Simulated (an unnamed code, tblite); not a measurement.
Cost and result up the ladder for Cu(cat)(dadH) (C8H8CuN2O2) (21 atoms). The state is a doublet with charge 0. Geometry: r2SCAN-D4/def2-SVP.

```xyz
21

Cu   -0.245    0.625    1.084
O     0.273   -1.184    0.554
C     0.376   -1.256   -0.729
C     0.715   -2.448   -1.425
C     0.829   -2.429   -2.805
C     0.606   -1.234   -3.544
C     0.264   -0.053   -2.909
C     0.126   -0.027   -1.495
O    -0.212    1.025   -0.830
H     0.887   -3.356   -0.842
H     1.100   -3.344   -3.340
H     0.702   -1.256   -4.634
H     0.085    0.873   -3.463
N     0.127    2.379    1.913
C    -0.476    2.532    3.068
C    -1.037    1.333    3.632
N    -1.190    0.336    2.793
H     0.418    3.252    1.468
H    -0.559    3.499    3.581
H    -1.309    1.275    4.695
H    -1.479   -0.542    3.229
```

The unnamed code on 2 threads of AMD EPYC 7R13 on a shared host and a share (18 GiB) of an NVIDIA H100 80GB HBM3; xTB runs through tblite on one thread. Times are rough, summed over both states, and most runs start from the orbitals of an earlier one. No level here is sound enough to serve as a yardstick. The other state is a triplet.

The xTB rows come from tblite. Single mean-field runs in def2-TZVP are fitted with def2-universal-jkfit. HOMO above LUMO, or a gap near zero within one spin, warns that the state may not be the lowest or that an electron is smeared out. At PBE-D4/def2-TZVP a singlet of charge 1 lies 0.53 eV below the triplet at the same geometry.

Run but left out: PBE0-D4/def2-TZVP (doublet: ⟨S²⟩ 1.33, where a pure state has 0.75).

Raw xTB energies of ions are shifted by several eV, and xTB has no spin-polarisation term.

```json
{"level": "PBE-D4/def2-TZVP (with forces)", "functions": "465", "vertical IE (eV)": "7.00", "remarks": "gap within one spin near zero (+1 triplet), lower spin may lie lower (+1 triplet)"}
{"level": "r2SCAN-D4/def2-TZVP", "functions": "465", "vertical IE (eV)": "6.92", "remarks": "gap within one spin near zero (+1 triplet), lower spin may lie lower (+1 triplet), spin-contaminated (⟨S²⟩ 1.02) (doublet)"}
{"level": "GFN1-xTB", "functions": "73", "vertical IE (eV)": "12.52", "remarks": "–"}
{"level": "GFN2-xTB", "functions": "65", "vertical IE (eV)": "12.15", "remarks": "–"}
```

Task: Estimate how long each takes.

Result: r2SCAN-D4/def2-TZVP 25 s; PBE-D4/def2-TZVP (with forces) 30 s. On shared hardware such times vary by a factor of up to 3.
